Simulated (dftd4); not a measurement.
C$_{2}$H$_{3}$O, charge -1, singlet, geometry from GFN2-xTB.

dftd4 was given this input:
```
$ dftd4 mol.xyz --func b97d --charge -1 --json dftd4.json --noedisp --property

# file mol.xyz
6

C      0.12758253     0.83909514    -0.40587053
O      0.01305692    -0.00449006     0.83668314
C      0.01266963    -0.63253186    -0.40519283
H     -0.93552180     1.24899715    -0.58229583
H     -0.91341079    -1.19766682    -0.63989719
H      0.90296421    -1.25478943    -0.60489199
```

Question: What does this run give for the partial charges in atom order, dispersion energy?

Answer: 
```json
{
  "partial_charges_in_atom_order": "C1 -0.28, O2 -0.51, C3 -0.17, H4 0.00, H5 -0.02, H6 -0.02",
  "dispersion_energy": "-8.80 kcal/mol"
}
```
